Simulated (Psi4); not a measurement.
Intended: C$_{3}$H$_{7}$O$_{2}$, charge -1, singlet, at a GFN2-xTB geometry (a state made from the parent by changing its charge) (a gas-phase anion, which may not be bound at this level), HF/STO-3G in Psi4.

Input for Psi4:
```
memory 2 GB

molecule {
-1 1
C 
C  1 1.570747
O  2 1.305339 1 115.495569
C  2 1.579190 3 111.422817 1 -121.381194
O  4 1.431460 2 113.950509 3 -173.026504
H  1 1.089713 2 109.330548 3 -56.320401
H  1 1.089052 6 108.432857 2 -119.180615
H  1 109.492489 7 1.089784 6 119.550601
H  2 1.148834 3 114.278826 4 -117.328679
H  4 1.100040 5 109.793347 2 121.356758
H  4 1.098868 10 107.929515 5 -119.571159
H  5 0.963632 4 107.337045 11 58.308726
}

set basis sto-3g

energy('scf')
print_variables()
```

Output, abridged:

```
   @DF-RHF iter  87:  -262.45142465662593    6.07244e-04   1.31108e-02 ADIIS/DIIS
   @DF-RHF iter  88:  -262.45464033732247   -3.21568e-03   1.29775e-02 ADIIS/DIIS
   @DF-RHF iter  89:  -262.45635854479826   -1.71821e-03   1.29069e-02 ADIIS/DIIS
   @DF-RHF iter  90:  -262.45723509129425   -8.76546e-04   1.28703e-02 ADIIS/DIIS
   @DF-RHF iter  91:  -262.45895783190849   -1.72274e-03   1.27975e-02 ADIIS/DIIS
   @DF-RHF iter  92:  -263.24111148487816   -7.82154e-01   4.39259e-03 ADIIS/DIIS
   @DF-RHF iter  93:  -262.44844473249100    7.92667e-01   1.32491e-02 ADIIS/DIIS
   @DF-RHF iter  94:  -262.46422788578707   -1.57832e-02   1.25854e-02 ADIIS/DIIS
   @DF-RHF iter  95:  -263.24290254442974   -7.78675e-01   4.16567e-03 ADIIS/DIIS
   @DF-RHF iter  96:  -263.24037465410083    2.52789e-03   4.47999e-03 ADIIS/DIIS
   @DF-RHF iter  97:  -263.25144043913809   -1.10658e-02   2.86773e-03 ADIIS/DIIS
   @DF-RHF iter  98:  -262.44824609408482    8.03194e-01   1.32533e-02 ADIIS/DIIS
   @DF-RHF iter  99:  -262.45090543095944   -2.65934e-03   1.31445e-02 ADIIS/DIIS
   @DF-RHF iter 100:  -262.45520423008850   -4.29880e-03   1.29652e-02 ADIIS/DIIS

PsiException: Could not converge SCF iterations in 100 iterations.

  Failed to converge.

Traceback (most recent call last):
  File "psi4", line 375, in <module>
  File "<string>", line 32, in <module>
  File "site-packages/psi4/driver/driver.py", line 533, in energy
  File "site-packages/psi4/driver/procrouting/proc.py", line 2760, in run_scf
  File "site-packages/psi4/driver/procrouting/proc.py", line 2047, in scf_helper
  File "site-packages/psi4/driver/procrouting/scf_proc/scf_iterator.py", line 93, in scf_compute_energy
  File "site-packages/psi4/driver/procrouting/scf_proc/scf_iterator.py", line 86, in scf_compute_energy
  File "site-packages/psi4/driver/procrouting/scf_proc/scf_iterator.py", line 609, in scf_iterate

psi4.driver.p4util.exceptions.SCFConvergenceError: Could not converge SCF iterations in 100 iterations.

Printing out the relevant lines from the Psithon --> Python processed input file:
    H  4 1.098868 10 107.929515 5 -119.571159
    H  5 0.963632 4 107.337045 11 58.308726
    """)
    core.IO.set_default_namespace("")
    core.set_global_option("BASIS", "sto-3g")
--> energy('scf')
    print_variables()

!-------------------------------------------------------!
!                                                       !
!  Could not converge SCF iterations in 100 iterations. !
!                                                       !
!-------------------------------------------------------!
```

Task: Why isn't this the intended calculation, and what should change?

Result: Distance and angle are swapped in row 8. The run doesn't converge: `Could not converge SCF iterations in 100 iterations.`. Mend: distance first, then angle.
```diff
 H  1 1.089052 6 108.432857 2 -119.180615
-H  1 109.492489 7 1.089784 6 119.550601
+H  1 1.089784 7 109.492489 6 119.550601
 H  2 1.148834 3 114.278826 4 -117.328679
```
The mended run converges to -263.70948 Eh.
